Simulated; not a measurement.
Pa19+, 72 electrons, occupied as [Xe] 4f14 5d4.

Calculated with a radial shooting solver on a logarithmic mesh with Libxc functionals: scalar-relativistic Kohn-Sham, BLYP, spin-polarised, spherical densities, finite nucleus; open shells are filled with parallel spins first (spin-orbit coupling, left out, can overturn this in heavy ions); Fermi nuclear charge, rms radius 5.6995 fm.

Energy parts (hartree):
part                       energy
total                 -27069.3764
kinetic                31674.1125
electron-nucleus      -67317.6583
Hartree                 9022.9556
exchange-correlation    -448.7862

Orbitals (lengths in bohr, moments of r in powers of bohr; <r^-3> diverges for s and p1/2):
orbital  occ.  eigenvalue (hartree)  <1/r>       <r^4>  <r^-3>      <r^2>
1s up       1             -4163.772  120.2   2.077e-07       -  0.0002701
1s down     1             -4163.772  120.2   2.077e-07       -  0.0002701
2s up       1             -787.4134  28.34  0.00002859       -   0.004040
2s down     1             -787.3764  28.34  0.00002858       -   0.004040
2p up       3             -659.5388  23.82  0.00002571   45360   0.003590
2p down     3             -659.5072  23.82  0.00002571   45360   0.003590
3s up       1             -208.8868  10.46    0.001008       -    0.02586
3s down     1             -208.8708  10.46    0.001008       -    0.02585
3p up       3             -173.2589  9.187    0.001191   10970    0.02759
3p down     3             -173.2415  9.187    0.001191   10970    0.02759
3d up       5             -141.7507  8.536   0.0009174    1232    0.02295
3d down     5             -141.7227  8.536   0.0009173    1231    0.02295
4s up       1             -63.42160  4.572     0.02034       -     0.1193
4s down     1             -63.38676  4.571     0.02033       -     0.1193
4p up       3             -51.73313  4.038     0.02795    2884     0.1386
4p down     3             -51.70012  4.038     0.02789    2883     0.1385
4d up       5             -39.77534  3.653     0.03489   295.5     0.1508
4d down     5             -39.73613  3.654     0.03473   295.5     0.1506
4f up       7             -27.04880  3.317     0.03937   66.10     0.1495
4f down     7             -27.00585  3.321     0.03892   66.23     0.1489
5s up       1             -24.38932  2.120      0.3249       -     0.4865
5s down     1             -24.20851  2.130      0.3221       -     0.4839
5p up       3             -20.56021  1.875      0.4817   759.6     0.5907
5p down     3             -20.35445  1.881      0.4807   766.8     0.5892
5d up       4             -16.34432  1.643      0.7578   71.81     0.7341
5d down     0             -16.13094  1.644      0.7666   72.00     0.7365
6s up       0             -12.66134  1.163       3.213       -      1.554
6s down     0             -12.56244  1.147       3.330       -      1.584
6p up       0             -11.11633  1.049       4.660   285.0      1.871
6p down     0             -11.05631  1.033       4.829   275.4      1.908

The highest occupied level is 5d up at -444.75 eV. For comparison, the ionisation energy in NIST's Atomic Spectra Database is 460 eV (theoretical). In exact Kohn-Sham theory the highest level is minus the ionisation energy, but local and semilocal functionals leave it too shallow, through self-interaction and a potential that decays too fast; potentials with the right tail come closer. Spin moment in Bohr magnetons: 4.

Time and hardware: the calculation behind this took 0.27 s on one thread (processor not recorded).
